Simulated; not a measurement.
Problem. Charge is removed step by step from the 6s1/2 level of the radium ion Ra3+, starting from [Hg] 6p5. Calculated with a radial shooting solver on a logarithmic mesh with Libxc functionals: Dirac Kohn-Sham, LDA (Slater exchange, Perdew-Wang correlation), spin-unpolarised, spherical densities, point nucleus; open shells are shared between the two j in proportion to 2j + 1. At the starting occupation the eigenvalue is -58.478 eV. Estimate the energy to remove one whole electron from this level, the eigenvalue at the end, and how far E(n) bends from a straight line.

Solution. Delta-SCF 64.801 eV; final eigenvalue -71.209 eV; the deviation from the straight line is -1.592 eV at 0.5 electron removed, the largest on the grid computed. Slater's transition state (half an electron removed) gives 64.779 eV. Integrating minus the eigenvalue over the occupation (Janak's theorem) gives 64.801 eV. The mean slope of the eigenvalue, de/dn, is 12.7 eV per electron.

Timing: 11 timed runs behind this took 0.2 to 0.21 s of wall time each (median 0.2 s), on one thread (processor not recorded).
